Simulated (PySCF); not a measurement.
Rigid-rotor lines calculated for a species of formula C5H4F2 (commonest isotopes; PBE0-D3(BJ)/def2-SVP geometry optimisation, gas phase in PySCF 2.14.0), labelled J(Ka,Kc):

```tsv
transition	MHz
2(1,2) ← 1(1,1)	6180.7
2(1,1) ← 1(1,0)	7783.6
1(1,1) ← 0(0,0)	4530.6
1(0,1) ← 0(0,0)	3491.1
2(0,2) ← 1(0,1)	6665.1
```

Question: Find the rotational constants.

Answer: 1(0,1) ← 0(0,0) is B + C, 2(1,1) ← 1(1,0) is 3B + C and 2(1,2) ← 1(1,1) is B + 3C, so B − C is half the difference of the last two, 801.5 MHz. 1(1,1) ← 0(0,0) is A + C. A = 3185.8, B = 2146.2, C = 1344.8 MHz.

Question: What moments of inertia, asymmetry and inertial defect follow?

Answer: I = 505379 MHz·u·Å² over each constant: Ia = 158.64, Ib = 235.47, Ic = 375.79 u·Å²; κ = (2B − A − C)/(A − C) = -0.129 (asymmetric top); Δ = Ic − Ia − Ib = -18.31 u·Å².

Question: Which dipole components do these lines need?

Answer: μa and μb (a-type: ΔKa even, ΔKc odd; b-type: both odd). The calculation gives |μa| = 0.19 D, |μb| = 1.51 D, |μc| = 0.90 D.

Question: Predict further lines from these constants: 3(1,2) ← 3(0,3); 3(3,1) ← 3(2,2); 1(1,0) ← 0(0,0); 3(1,3) ← 2(0,2); 2(2,1) ← 2(1,2); 3(2,2) ← 2(1,1); 1(1,1) ← 1(0,1); 3(3,0) ← 2(2,0); 3(3,0) ← 2(2,1); 3(3,0) ← 3(2,1); 2(0,2) ← 1(1,1); 3(2,2) ← 2(1,2); 3(0,3) ← 2(1,2); 3(3,1) ← 2(2,0).

Answer: 
```json
{"transition": "1(1,1) ← 1(0,1)", "MHz": "1040", "type": "c", "branch": "Q"}
{"transition": "3(1,2) ← 3(0,3)", "MHz": "4942", "type": "b", "branch": "Q"}
{"transition": "1(1,0) ← 0(0,0)", "MHz": "5332", "type": "c", "branch": "R"}
{"transition": "2(2,1) ← 2(1,2)", "MHz": "5523", "type": "b", "branch": "Q"}
{"transition": "2(0,2) ← 1(1,1)", "MHz": "5626", "type": "b", "branch": "R"}
{"transition": "3(3,0) ← 3(2,1)", "MHz": "6104", "type": "b", "branch": "Q"}
{"transition": "3(3,1) ← 3(2,2)", "MHz": "7372", "type": "b", "branch": "Q"}
{"transition": "3(0,3) ← 2(1,2)", "MHz": "8881", "type": "b", "branch": "R"}
{"transition": "3(1,3) ← 2(0,2)", "MHz": "9655", "type": "b", "branch": "R"}
{"transition": "3(2,2) ← 2(1,1)", "MHz": "13592", "type": "b", "branch": "R"}
{"transition": "3(2,2) ← 2(1,2)", "MHz": "15996", "type": "c", "branch": "R"}
{"transition": "3(3,1) ← 2(2,0)", "MHz": "17528", "type": "b", "branch": "R"}
{"transition": "3(3,0) ← 2(2,0)", "MHz": "17614", "type": "c", "branch": "R"}
{"transition": "3(3,0) ← 2(2,1)", "MHz": "17931", "type": "b", "branch": "R"}
```

Question: Which structure gave them?

Answer: `C#C/C(=C/F)CF`, point group C1. Three constants can't fix a structure by themselves; this is the one that was computed:
```xyz
11
C5H4F2 angstrom
C      2.403   -0.692   -0.063
C      1.271   -0.256   -0.089
C     -0.073    0.216   -0.121
C     -0.314    1.535   -0.183
F     -1.543    2.024   -0.209
C     -1.188   -0.791   -0.073
F     -1.106   -1.549    1.064
H      3.405   -1.077   -0.033
H      0.462    2.304   -0.228
H     -1.119   -1.465   -0.944
H     -2.160   -0.274   -0.097
```

The values belong to one conformer (point group C1) with, in the numbering `[CH:1]#[C:2]/[C:3](=[CH:4]/[F:5])[CH2:6][F:7]`, C2–C3–C6–F7 59°. Not checked by PBE0-D3(BJ)/def2-SVP frequencies. Constants of a rigid frame at the computed geometry: no zero-point averaging, no centrifugal distortion.

Time and hardware: the PBE0-D3(BJ)/def2-SVP geometry optimisation behind this (11 atoms in its input) took 47 s (wall time) on one thread of Arm Neoverse V1, with a peak memory of 0.51 GiB. The host was shared, so the time is rough.
